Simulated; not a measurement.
Results of a calculation; reference values are marked as such.
Polarisability of the neon ion Ne6+, [He] 2s2, at imaginary frequency. Code: a radial shooting solver on a logarithmic mesh with Libxc functionals. Model: non-relativistic Kohn-Sham, LDA (Slater exchange, Perdew-Wang correlation), spin-polarised, spherical densities, point nucleus. Response by self-consistent Sternheimer equations with the Hartree and adiabatic LDA kernel.

| w (hartree) | alpha1(iw) (bohr^3) | alpha2(iw) (bohr^5) |
|---|---|---|
| 0.00266 | 0.4934 | 0.09756 |
| 0.0143 | 0.4933 | 0.09756 |
| 0.0360 | 0.4927 | 0.09755 |
| 0.0697 | 0.4907 | 0.09754 |
| 0.118 | 0.4856 | 0.09750 |
| 0.186 | 0.4744 | 0.09741 |
| 0.280 | 0.4524 | 0.09722 |
| 0.413 | 0.4128 | 0.09684 |
| 0.605 | 0.3496 | 0.09603 |
| 0.892 | 0.2649 | 0.09430 |
| 1.35 | 0.1753 | 0.09046 |
| 2.12 | 0.1021 | 0.08170 |
| 3.59 | 0.05349 | 0.06273 |
| 6.94 | 0.02309 | 0.03192 |
| 17.5 | 0.006005 | 0.007033 |

Static values: alpha1 = 0.4934 bohr^3 (0.07312 angstrom^3; uncoupled 0.9244), alpha2 = 0.09756 bohr^5, alpha3 = 0.07810 bohr^7. C6 = 0.1854, C8 = 0.3247, triple-dipole C9 = 0.06525 atomic units. One-pole (London) frequency 4 C6 / (3 alpha1^2) = 1.015 hartree, against 7.036 for minus the highest occupied eigenvalue. The dipole shielding factor is 0.400, as the force sum rule N/Z = 0.400 demands.

Timing: the run behind this took 0.13 s (wall time) on one thread (processor not recorded).
